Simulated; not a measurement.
Trial structure: GeCl3(CH3), start shape: square pyramidal with the centre at the apex.

```xyz
8

Ge     0.0000     0.7610     0.8245
Cl     2.0141     0.7610    -0.1147
Cl     0.0000     2.7752    -0.1147
Cl    -2.0141     0.7610    -0.1147
C      0.0000    -1.0172    -0.0047
H      0.0000    -1.7812     0.7727
H     -0.8898    -1.1299    -0.6241
H      0.8898    -1.1299    -0.6241
```
Charge 0, spin multiplicity 1.

The numbers are results of PBE0/def2-TZVP, restricted, not measurements.

After 16 energy evaluations the energy has fallen by 124.5 kcal/mol and the intended bonds are there, in a shape that is tetrahedral. The end point (C3v): first-order saddle, 124i cm⁻¹. The lowest imaginary mode moves mainly H6, H7, H8. The symmetry of the start probably held the run here.
Displaced along the imaginary mode, the structure relaxes by a further 0.92 kcal/mol and now the bonds are those of the previous point, in a shape that is tetrahedral (now against before: another conformation, Cl–Ge–C–H torsions 60° against 0/120°). The end point (C3v): minimum.

Final geometry:
```xyz
8

Ge     0.0000     0.7865    -0.1702
Cl     1.8738     1.4051    -0.9899
Cl    -0.3565     1.9612     1.5788
Cl    -1.5174     1.2744    -1.5934
C      0.0000    -1.0969     0.2375
H      0.7824    -1.3015     0.9681
H     -0.9720    -1.3710     0.6469
H      0.1897    -1.6577    -0.6775
```

Bonds are judged by distance (1.2 times the sum of covalent radii, 1.32 for bridging hydrogen, 1.5 where pieces are held stiffly; atoms across a flat four-ring of two O, N, S or halogen bridges, and doubly bridged s-block atoms, are not joined).
